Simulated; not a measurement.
Program: an electronic-structure code.

The input (input.yaml):

```yaml
crystal:
  periodic: [false, false, false]
  atoms:
    - { symbol: Ge, position_ang: [0.651276, -0.073982, -0.291309] }
    - { symbol: H, position_ang: [1.040285, -0.219812, 1.189724] }
    - { symbol: H, position_ang: [1.893332, 0.32003, -1.108102] }
    - { symbol: H, position_ang: [-0.421225, 1.019959, -0.42911] }
    - { symbol: H, position_ang: [0.095227, -1.41032, -0.809582] }
    - { symbol: P, position_ang: [-3.361201, 0.265681, 1.552848] }
    - { symbol: H, position_ang: [-2.971837, -0.692604, 0.566507] }
    - { symbol: H, position_ang: [-3.935256, -0.731221, 2.402326] }
    - { symbol: H, position_ang: [-2.0964, 0.210169, 2.216497] }
basis:
  gaussian: { orbitals: def2-SVP }
hamiltonian:
  xc: pbe0
neb:
  order_check: false
  images: 5
  f_tol: 0.03
  max_iterations: 8
  optimiser: fire
  climbing: immediate
  final_atoms:
    - { symbol: Ge, position: [-0.60200833, -0.18564479, -0.65113149] }
    - { symbol: H, position: [0.33245838, 0.38377927, 3.51339996] }
    - { symbol: H, position: [0.73526504, -0.15329473, 0.10937509] }
    - { symbol: H, position: [-0.66258195, 1.01328924, -1.61451689] }
    - { symbol: H, position: [-0.69676414, -1.49279278, -1.46084514] }
    - { symbol: P, position: [-2.32506816, 0.05846571, 0.89536432] }
    - { symbol: H, position: [-3.35187631, -0.25999836, -0.04592179] }
    - { symbol: H, position: [-2.22247611, -1.28589033, 1.36866736] }
    - { symbol: H, position: [-0.31274742, 0.60998677, 3.17540758] }
  initial_path: idpp
```

Run as:

```bash
$ dft run input.yaml --threads 2 --pin off --max-ram 3072MiB --backend cpu --events-out ev --progress --plain --runs-dir out
```

**Question.** What does the program answer?

**Answer.** The input was rejected before any iteration.

```
Error: 9 input errors — fix all and re-run
  1. invalid value for `neb.final_atoms`: atom 0 takes position alone, and under basis.gaussian position_ang alone
  2. invalid value for `neb.final_atoms`: atom 1 takes position alone, and under basis.gaussian position_ang alone
  3. invalid value for `neb.final_atoms`: atom 2 takes position alone, and under basis.gaussian position_ang alone
  4. invalid value for `neb.final_atoms`: atom 3 takes position alone, and under basis.gaussian position_ang alone
  5. invalid value for `neb.final_atoms`: atom 4 takes position alone, and under basis.gaussian position_ang alone
  6. invalid value for `neb.final_atoms`: atom 5 takes position alone, and under basis.gaussian position_ang alone
  7. invalid value for `neb.final_atoms`: atom 6 takes position alone, and under basis.gaussian position_ang alone
  8. invalid value for `neb.final_atoms`: atom 7 takes position alone, and under basis.gaussian position_ang alone
  9. invalid value for `neb.final_atoms`: atom 8 takes position alone, and under basis.gaussian position_ang alone
```

Run time: the PBE0/def2-SVP path search behind this (9 atoms in its input) lasted 0.02 s of wall time on 2 threads of Arm Neoverse V2. The host was shared, and the program was a development build.
